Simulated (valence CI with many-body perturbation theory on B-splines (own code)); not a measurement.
Pa²⁺: electric-dipole lines

Level of theory: configuration interaction combined with many-body perturbation theory (CI+MBPT): three valence electrons over a frozen Dirac-Fock core [Rn], radial functions for each j: 8 s, 8 p, 9 d, 9 f, 6 g, 3 h, 2 i, with the one-electron correlation potential Σ1 (screened to all orders), the two-electron term Σ2, the three-electron term Σ3, Breit, model QED; the open f shell's mean field enters the energy denominators; selected single and double excitations, second order for the rest, scaled by the run's own slope (own B-spline code, finite nucleus).

With an open or low-lying f shell, different configurations can be misplaced against each other by up to about 5,000 cm⁻¹. No measured levels were compared; by estimate terms of the open shell hold to a few per cent of their energy, and close levels can change places; configurations with another count of f electrons can be misplaced by thousands of cm⁻¹. Core correlation moves these levels by up to 26000 cm⁻¹, and in measured spectra 5 to 20 % of such shifts remained as error; rates that hang on mixing are uncertain with them.

Lines 1 to 50 of 72 in falling wavelength, among levels below 1.752 eV, chosen from the strongest by gf and those to the six lowest levels. Wavelengths and rates use the calculated energies, so an error of 2000 cm⁻¹ moves a line at 24630 Å by 49 % and its rate by three times that or more. Electric multipoles are in the length gauge, E1 and E2 with the static RPA response of the core. Weak lines are less certain than strong ones. Lines between different terms over intervals too small for the method are left out, as are lines whose strength nearly cancels. Where a level lies close to another of its J and parity, the split of strength between their lines is uncertain. The highest levels of a list are the least certain.

Names give the largest LS component (configuration and term), which can be under half, so a name can repeat, a term be missing and a line seem to break the LS rules; names also repeat where a configuration has a term twice. Letters in brackets count levels of one name in rising energy.

```tsv
λ vac (Å)	Upper	Lower	A (s⁻¹)	S (a.u.)
24630	5f³ ⁴F°_9/2	5f²6d ²I_11/2	2.15e+02	1.59e-02
24130	5f²7s ²F_5/2	5f³ ⁴F°_3/2	1.71e+03	7.11e-02
23780	5f³ ⁴S°_3/2	5f²7s ⁴F_3/2	6.95e+02	1.85e-02
23770	5f²6d ⁴G_7/2 [b]	5f³ ²G°_9/2	1.34e+04	7.11e-01
23670	5f³ ⁴G°_5/2	5f²6d ⁴G_5/2 [b]	8.74e+02	3.43e-02
23010	5f³ ⁴G°_7/2	5f²6d ⁴G_9/2	7.29e+02	3.50e-02
22660	5f³ ⁴I°_13/2	5f²6d ⁴I_11/2	2.11e+03	1.70e-01
20560	5f³ ⁴F°_5/2	5f²6d ⁴G_7/2 [a]	4.04e+03	1.04e-01
20260	5f³ ⁴S°_3/2	5f²6d ⁴G_5/2 [b]	1.37e+04	2.25e-01
20250	5f³ ²G°_7/2	5f²7s ⁴H_7/2	8.45e+02	2.77e-02
20150	5f²7s ⁴F_9/2	5f³ ⁴I°_11/2	1.27e+04	5.13e-01
19940	5f³ ⁴F°_9/2	5f²6d ⁴H_7/2 [b]	5.85e+03	2.29e-01
19710	5f³ ⁴F°_9/2	5f²6d ⁴G_9/2	5.15e+02	1.95e-02
19580	5f²6d ⁴G_9/2	5f³ ⁴I°_9/2	1.32e+00	4.90e-05
19360	5f²6d ⁴H_7/2 [b]	5f³ ⁴I°_9/2	2.49e+05	7.14e+00
19280	5f³ ²G°_7/2	5f²7s ⁴H_9/2 [a]	1.76e+03	4.97e-02
19170	5f³ ⁴S°_3/2	5f²6d ²P_1/2	5.71e+03	7.95e-02
19090	5f³ ²G°_9/2	5f²6d ²H_9/2 [b]	1.10e+04	3.76e-01
18770	5f²6d ⁴H_9/2 [b]	5f³ ⁴I°_11/2	2.70e+05	8.82e+00
18600	5f³ ⁴G°_5/2	5f²7s ⁴H_7/2	3.39e+03	6.46e-02
17940	5f³ ⁴G°_7/2	5f²6d ⁴H_9/2 [a]	1.82e+03	4.14e-02
17760	5f³ ²G°_7/2	5f²6d ⁴G_7/2 [a]	3.89e+03	8.59e-02
17740	5f²6d ⁴D_3/2	5f³ ⁴F°_3/2	1.20e+04	1.32e-01
17270	5f²6d ⁴F_5/2	5f³ ⁴F°_3/2	3.02e+03	4.61e-02
17090	5f²7s ⁴H_11/2	5f³ ⁴I°_9/2	5.08e+00	1.50e-04
16480	5f³ ⁴G°_5/2	5f²6d ⁴G_7/2 [a]	3.39e+03	4.49e-02
16340	5f²6d ²I_11/2	5f³ ⁴I°_9/2	4.05e+01	1.04e-03
16330	5f6d² ⁴H°_7/2	5f²7s ⁴H_9/2 [a]	4.06e+03	6.98e-02
16180	5f³ ⁴I°_13/2	5f²6d ²H_11/2	6.27e+02	1.83e-02
16150	5f³ ²G°_9/2	5f²6d ⁴H_7/2 [a]	1.31e+02	2.73e-03
16080	5f³ ⁴F°_3/2	5f²6d ⁴G_5/2 [a]	1.80e+04	1.48e-01
15880	5f³ ⁴F°_9/2	5f²6d ⁴H_9/2 [a]	8.37e+02	1.65e-02
15220	5f6d² ⁴H°_7/2	5f²6d ⁴G_7/2 [a]	1.04e+03	1.45e-02
15180	5f³ ²G°_7/2	5f²6d ²H_9/2 [b]	5.34e+03	7.37e-02
15100	5f6d² ²P°_1/2	5f²6d ²P_1/2	1.92e+05	6.52e-01
14910	5f²6d ⁴F_7/2	5f³ ⁴I°_9/2	5.09e+02	6.66e-03
14760	5f³ ⁴F°_5/2	5f²6d ⁴H_7/2 [a]	2.47e+03	2.35e-02
14530	5f²7s ⁴H_9/2 [b]	5f³ ⁴I°_9/2	7.44e+02	1.13e-02
14010	5f²6d ²H_9/2 [c]	5f³ ⁴I°_9/2	7.66e+03	1.04e-01
13730	5f²6d ²F_7/2	5f³ ⁴I°_9/2	2.70e+04	2.76e-01
13560	5f³ ⁴I°_11/2	5f²6d ⁴K_11/2	1.37e+01	2.03e-04
13290	5f³ ⁴F°_9/2	5f²6d ⁴I_11/2	7.79e+02	9.03e-03
13280	5f6d² ⁴H°_7/2	5f²6d ²H_9/2 [b]	2.46e+03	2.28e-02
13260	5f³ ²G°_7/2	5f²6d ⁴H_7/2 [a]	2.32e+04	2.13e-01
12640	5f³ ²G°_9/2	5f²6d ²H_9/2 [a]	3.43e+03	3.42e-02
12470	5f²6d ⁴H_11/2	5f³ ⁴I°_9/2	8.80e+01	1.01e-03
11810	5f³ ⁴F°_5/2	5f²6d ⁴G_5/2 [a]	5.75e+02	2.81e-03
11790	5f6d² ⁴H°_7/2	5f²6d ⁴H_7/2 [a]	8.36e+04	5.41e-01
11760	5f²7s ⁴F_7/2	5f³ ⁴I°_9/2	2.12e+04	1.36e-01
11550	5f³ ⁴F°_9/2	5f²6d ⁴G_7/2 [a]	1.26e+03	9.57e-03
```

The run behind this took 6.3 min of wall time on one thread of Intel Xeon at 2.3 GHz. The host was shared with other jobs, which can slow a run.
